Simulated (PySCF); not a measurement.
Isomers of C7H5ClF4. Computed with PBE0-D3(BJ)/def2-SVP geometry optimisation, gas phase in PySCF. One conformer each; no zero-point energy, no entropy. No frequencies were run at this level. Point groups hold within 0.08 Å.

Question: Rank from lowest to highest electronic energy at this level (kcal/mol).
A. `[CH2:1]=[CH:2][C@:3]([F:4])([Cl:5])[C:6]#[C:7][CH2:8][C:9]([F:10])([F:11])[F:12]` with C1–C2–C3–F4 -1°
B. `[F:1][C:2]([F:3])=[C:4]([F:5])[C@@H:6]1[CH2:7][C@:8]12[CH2:9][C@@:10]2([F:11])[Cl:12]` with C2–C4–C6–C7 -150°

Answer: A (0.0), B (13.0).

As drawn, the lower has a C≡C bond, which the higher lacks; the higher has a three-membered ring and a quaternary carbon, which the lower lacks.

```json
{"SMILES": "C=C[C@](F)(Cl)C#CCC(F)(F)F", "E (Eh)": "-1127.76362", "E rel (kcal/mol)": "0.0", "dipole (D)": "0.83", "point group": "C1", "A, B, C (MHz)": "1508, 331.1, 309.5"}
{"SMILES": "FC(F)=C(F)[C@@H]1C[C@]12C[C@@]2(F)Cl", "E (Eh)": "-1127.74291", "E rel (kcal/mol)": "13.0", "dipole (D)": "1.21", "point group": "C1", "A, B, C (MHz)": "1831, 381.6, 358.8"}
```

As an exercise, what shares would exp(−E/RT) give at 2000 K from these electronic energies alone (no entropy, no degeneracies)?

RT = 3.974 kcal/mol: C=C[C@](F)(Cl)C#CCC(F)(F)F 96.3 %, FC(F)=C(F)[C@@H]1C[C@]12C[C@@]2(F)Cl 3.7 %.

Two timed runs behind this (PBE0-D3(BJ)/def2-SVP geometry optimisation; inputs of 17 atoms) took 4.7 min of wall time each, on 1 to 2 threads of Intel Xeon at 2.5 GHz (where recorded). Some hosts were shared, so the times are rough.
